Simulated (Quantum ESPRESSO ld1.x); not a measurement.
All-electron atom: Fm4+ in [Rn] 5f10. All-electron calculation, Dirac Kohn-Sham, revPBE, spin-unpolarised, spherical densities, point nucleus; open shells fill j = l - 1/2 first. Program: ld1.x of Quantum ESPRESSO 7.5.

Unscreened Slater integrals over Kohn-Sham orbitals (eV). Large and small components are both included.

integral          value
F0(5f7/2,5f7/2)  23.743
F2(5f7/2,5f7/2)  11.865
F4(5f7/2,5f7/2)  7.7767
F6(5f7/2,5f7/2)  5.7212
F0(5f7/2,5f5/2)  24.038
F2(5f7/2,5f5/2)  12.015
F4(5f7/2,5f5/2)  7.8779
G2(5f7/2,5f5/2)  11.994
G4(5f7/2,5f5/2)  7.8668
G6(5f7/2,5f5/2)  5.7896
F0(5f7/2,6p3/2)  17.937
F2(5f7/2,6p3/2)  7.6238
G2(5f7/2,6p3/2)  4.5093
G4(5f7/2,6p3/2)  3.4160
F0(5f7/2,6p1/2)  20.070
G4(5f7/2,6p1/2)  4.8650
F0(5f5/2,5f5/2)  24.345
F2(5f5/2,5f5/2)  12.179
F4(5f5/2,5f5/2)  7.9919
F0(5f5/2,6p3/2)  18.045
F2(5f5/2,6p3/2)  7.5346
G2(5f5/2,6p3/2)  4.2942
G4(5f5/2,6p3/2)  3.2781
F0(5f5/2,6p1/2)  20.227
G2(5f5/2,6p1/2)  6.4314
F0(6p3/2,6p3/2)  15.607
F2(6p3/2,6p3/2)  8.5929
F0(6p3/2,6p1/2)  16.700
G2(6p3/2,6p1/2)  8.4106
F0(6p1/2,6p1/2)  18.201

Run time: the calculation behind this took 1 s (wall time) on one thread (processor not recorded).
